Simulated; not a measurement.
# Reading a saddle point

A first-order saddle point of CH$_{4}$BFO$_{2}$, singlet, PBE0-D4/def2-TZVP, with one imaginary mode of 1267i cm⁻¹:

```
atom    x (Å)    y (Å)    z (Å)
  B1  -0.8976   0.7659  -0.7827
  O2  -0.5135  -0.2442   0.3033
  C3   0.8386  -0.4140   0.7382
  O4  -1.4070   0.0115  -1.6848
  H5  -0.9138  -0.7924  -0.5922
  F6  -0.6196   2.0324  -0.5463
  H7   0.8670  -1.2393   1.4474
  H8   1.1542   0.5058   1.2289
  H9   1.4916  -0.6256  -0.1118
```

Program: an electronic-structure code. Basis: def2-TZVPP and def2-QZVPP. Cores are frozen in the correlated methods. Extrapolation: Hartree–Fock as exp(−7.88 √X), correlation as X^−2.97.

Problem. Which contacts change along the imaginary mode, and what lies on either side? (A judgement: the text doesn't fix the answer.)

Solution. By the calculation: The step is CH₄BFO₂ ([CH3][O][B]([OH])[F]) → CH₄O ([CH3][OH]) + BOF (still joined by a long B–O bond), with the molecules in contact on both sides. Shortening one way: O2–H5; lengthening the same way: B1–O2, O4–H5.
```json
{"pair": "O2–H5", "one side (Å)": "2.43", "saddle (Å)": "1.12", "other side (Å)": "0.97"}
{"pair": "B1–O2", "one side (Å)": "1.35", "saddle (Å)": "1.53", "other side (Å)": "1.64"}
{"pair": "O4–H5", "one side (Å)": "0.96", "saddle (Å)": "1.44", "other side (Å)": "2.34"}
```

Problem. Which side is lower, and how far does the saddle lie above each? (To be estimated.)

Solution. The calculation gives: The side with B1–O2, O4–H5 short is lower by 2.004 eV; the saddle lies 2.435 eV above it and 0.431 eV above the other (CCSD(T) at an estimated basis limit (MP2 extrapolated from triple and quadruple zeta, plus CCSD(T) − MP2 in triple zeta); electronic energies).

T1 diagnostic: at most 0.015.

Labels in which every atom is bracketed show which atoms are joined, not bond orders.

For scale, one of the runs: CCSD(T)/def2-TZVPP, 211 basis functions, launched by `dft run in.yaml --threads 4 --pin off --events-out ev --progress --plain --max-ram 9574MiB`. Hardware: 4 CPU threads of an Intel Xeon, shared host. Wall time 110 s; peak host memory 3.3 GiB.
